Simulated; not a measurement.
Results of a calculation; reference values are marked as such.
All-electron atom: Tb+ in [Kr] 4d10 4f9 5s2 5p5.75 6s1 5d0.25 (fractional occupations, a model configuration). Level of theory: scalar-relativistic Kohn-Sham, r2SCAN, spin-polarised, spherical densities, finite nucleus; open shells are filled with parallel spins first (spin-orbit coupling, left out, can overturn this in heavy ions); meta-GGA in the generalised Kohn-Sham scheme; Fermi nuclear charge, rms radius 5.06 fm (a radial shooting solver on a logarithmic mesh with Libxc functionals).

Unscreened Slater integrals over Kohn-Sham orbitals (hartree). They are taken over the spin-up orbitals.

F0(5d,5d): 0.33899
F2(5d,5d): 0.16817
F4(5d,5d): 0.10814
F0(5d,6s): 0.27302
G2(5d,6s): 0.093433
F0(5d,4f): 0.44695
F2(5d,4f): 0.10231
F4(5d,4f): 0.049324
G1(5d,4f): 0.054229
G3(5d,4f): 0.040610
G5(5d,4f): 0.030139
F0(5d,5p): 0.41476
F2(5d,5p): 0.18212
G1(5d,5p): 0.20387
G3(5d,5p): 0.12389
F0(6s,6s): 0.24331
F0(6s,4f): 0.31470
G3(6s,4f): 0.011694
F0(6s,5p): 0.30125
G1(6s,5p): 0.022783
F0(4f,4f): 1.0789
F2(4f,4f): 0.49997
F4(4f,4f): 0.31132
F6(4f,4f): 0.22332
F0(4f,5p): 0.69341
F2(4f,5p): 0.24147
G2(4f,5p): 0.13285
G4(4f,5p): 0.10062
F0(5p,5p): 0.58169
F2(5p,5p): 0.31223

Derived for the open shells (J is the average intra-shell exchange parameter used in DFT+U). 4f: F4/F2 = 0.623, F6/F2 = 0.447, J = (286 F2 + 195 F4 + 250 F6)/6435 = 0.04033 hartree. 5p: J = F2/5 = 0.06245 hartree. 5d: Racah B = F2/49 - 5 F4/441 = 0.002206 hartree, C = 35 F4/441 = 0.008583 hartree, C/B = 3.89, F4/F2 = 0.643, J = (F2 + F4)/14 = 0.01974 hartree.

Time and hardware: the calculation behind this took 0.36 s of wall time on one thread (processor not recorded).
